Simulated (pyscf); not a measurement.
•S–Sn(Cl)(Cl)–Cl, doublet

Gas-phase minimum from PySCF at ωB97X-D3(BJ)/def2-SVP, one conformer. Other isomers of •S–Sn(Cl)(Cl)–Cl were not searched in full and may lie lower. 

```xyz
5

S      2.3331    -1.0358    -1.3101
Sn     0.3604    -0.0392    -0.4564
Cl     0.0962     2.1217    -1.2279
Cl    -1.4227    -1.3280    -1.1591
Cl     0.3270     0.0634     1.8513
```
Charge 0, spin multiplicity 2.

Bonded distances (Å): S1–Sn2 2.369, Sn2–Cl3 2.310, Sn2–Cl4 2.310, Sn2–Cl5 2.310. Bond angles (°): S1–Sn2–Cl3 111.6, S1–Sn2–Cl4 107.4, S1–Sn2–Cl5 113.0, Cl3–Sn2–Cl4 109.4, Cl3–Sn2–Cl5 106.9, Cl4–Sn2–Cl5 108.5.

Properties at ωB97X-D3(BJ)/def2-SVP:

```yaml
harmonic_wavenumbers_unscaled: 55, 91, 119, 123, 128, 368, 414, 417, 421 cm⁻¹
zero_point_energy: 3.1 kcal/mol
rotational_symmetry_number: 1
Entropy of this conformer at 298 K and 1 atm, rigid rotor and harmonic oscillator, modes under 100 cm⁻¹ raised to 100: 392.8 J/(mol K)
dipole_moment: 1.19 D
Spin expectation value S2: 0.753
```

Single-point totals, which compare only within one level:

```
level                   total energy (hartree)
----------------------  ----------------------
ωB97X-D3(BJ)/def2-TZVP             -1993.38138
PBE/def2-TZVP                      -1992.53547
r²SCAN/def2-TZVP                   -1993.23878
B3LYP-D3(BJ)/def2-TZVP             -1993.41491
PBE0-D3(BJ)/def2-TZVP              -1992.69434
M06-2X/def2-TZVP                   -1993.15096
ωB97M-D3(BJ)/def2-TZVP             -1993.50472
```

Soft bends are taken as harmonic, which can shift the entropy by several J/(mol K). Elements past Kr carry the def2 core potentials, without spin-orbit coupling.
